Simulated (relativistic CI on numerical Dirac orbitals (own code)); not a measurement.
## Rg⁸²⁺: sensitivity of the levels to the model

Base calculation: Dirac-Coulomb-Breit CI, KLI orbitals optimised for each configuration, a model potential for QED, unscaled Slater integrals.

CI space (outside the closed core [Ar]): 3d¹⁰4s, 3d¹⁰4p, 3d¹⁰4d, 3d¹⁰4f, 3d¹⁰5s, 3d¹⁰5p, 3d¹⁰5d, 3d⁹4s², 3d¹⁰5f, 3d¹⁰5g, 3d⁹4p², 3d⁸4s4p², 3d⁹4p4d, 3d¹⁰6s, 3d⁹4s4p, 3d⁸4s4d², 3d¹⁰6p, 3d⁹4p4f, 3d¹⁰6d, 3d⁹4d², 3d¹⁰6f, 3d⁸4s4f², 3d⁹4s4d, 3d⁹4d4f, 3d¹⁰7s, 3d⁹4f², 3d⁹4s4f, 3d¹⁰8s, 3d⁸4s²4p, 3d⁸4s²4d, 3d⁹4s5s, 3d⁸4s²4f, 3d⁹4s5p, 3d⁸4s4p4d, 3d⁹4s5d, 3d⁸4s4p4f. Levels of other configurations are missing.

The lowest level and the first level of each name with at least 55 % of one term (blank where a level has no safe partner in the second run):

| Level | Base (eV) | Shift (eV) |
| --- | --- | --- |
| 3d¹⁰4s ²S1/2 | 0.00 | 0.00 |
| 3d¹⁰4p ²P°1/2 | 207.08 | -6.49 |
| 3d¹⁰4p ²P°3/2 | 1136.64 | +2.27 |
| 3d¹⁰4d ²D3/2 | 1418.62 | +3.72 |
| 3d¹⁰4d ²D5/2 | 1587.26 | +6.20 |
| 3d¹⁰4f ²F°5/2 | 1872.78 | +7.52 |
| 3d¹⁰4f ²F°7/2 | 1927.04 | +9.27 |
| 3d¹⁰5s ²S1/2 | 3187.74 | +5.75 |
| 3d¹⁰5p ²P°1/2 | 3288.03 | +2.79 |
| 3d¹⁰5p ²P°3/2 | 3731.73 | +6.59 |
| 3d⁹4s² ²D5/2 | 3867.41 | +3.13 |
| 3d¹⁰5d ²D3/2 | 3868.83 | +7.28 |
| 3d¹⁰5d ²D5/2 | 3952.40 | +8.59 |
| 3d¹⁰5f ²F°5/2 | 4081.07 | +9.30 |
| 3d¹⁰5f ²F°7/2 | 4110.86 | +10.04 |
| 3d¹⁰5g ²G7/2 | 4182.15 | +10.52 |
| 3d¹⁰5g ²G9/2 | 4196.12 | +10.72 |
| 3d⁹4s² ²D3/2 | 4321.50 | +9.96 |
| 3d⁹4s4p ⁴F°3/2 | 4502.22 | +3.65 |
| 3d¹⁰6s ²S1/2 | 4783.56 | +8.09 |
| 3d¹⁰6p ²P°1/2 | 4839.39 | +6.46 |
| 3d⁹4s4p ⁴F°9/2 | 4980.56 | +6.39 |

At this charge energies of transitions that change n are usually good to better than 1 %, and those within a shell (Δn = 0) to a few per cent.

**Question.** One thing was changed in a second run, which moved the levels as shown. Which?
A. configuration mixing switched off
B. Breit term removed
C. QED terms removed

**Answer.** B. Breit term removed. The Breit term mainly narrows fine-structure intervals, so removing it widens them.

LS names give the leading component of a level, which can be under half, so a name can repeat, a term be missing and a line seem to break the LS rules.

Of two timed runs behind this, the shorter took 3.5 s of wall time and the longer 5.8 s, on one thread (processor not recorded).
